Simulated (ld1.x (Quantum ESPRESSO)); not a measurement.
# Th (Z = 90): TM pseudisation with PBEsol, non-relativistic reference atom.

| Item | Value |
| --- | --- |
| Element | Th |
| Generator | ld1.x (Quantum ESPRESSO) 7.5 |
| Type | norm-conserving Troullier–Martins (Kleinman–Bylander form) |
| Functional | PBEsol |
| Relativity | non-relativistic |
| Frozen core | [Rn] |
| Valence charge | 4 |
| Reference configuration | 5f0 6d1 7s0 7p0 (charge +3) |
| Partial waves | 7p (bound, empty): rc 3.90 bohr; 6d (bound): rc 2.70 bohr; 5f (bound, empty): rc 1.85 bohr; 7s (bound, empty): rc 3.55 bohr |
| Local potential | the s channel |
| Core correction | Bessel-smoothed model core inside 0.95 bohr |

Calculated quality:

| Item | Value |
| --- | --- |
| Cutoffs needed | 8 Ry and 18 Ry (the cutoffs (Ry, on a coarse ladder) from which the occupation-weighted sum of valence levels, in a spherical-Bessel basis at the reference potential, stays within 10 and 1 mRy of its value at 400 Ry) The cutoffs count occupied waves only; the empty 5f level needs 80 Ry at the loose tolerance. |
| Ghost test | no extra level below or beside the all-electron valence levels (p, d, f, s tested) (spherical-Bessel basis up to 400 Ry, 20 bohr box) |
| Largest excitation error | -2227 meV (all-electron minus pseudo) for 5f1 6d2 7s0 7p0, out of 7 test configurations |

Generation and tests took about 2 s on one core of a shared server CPU.
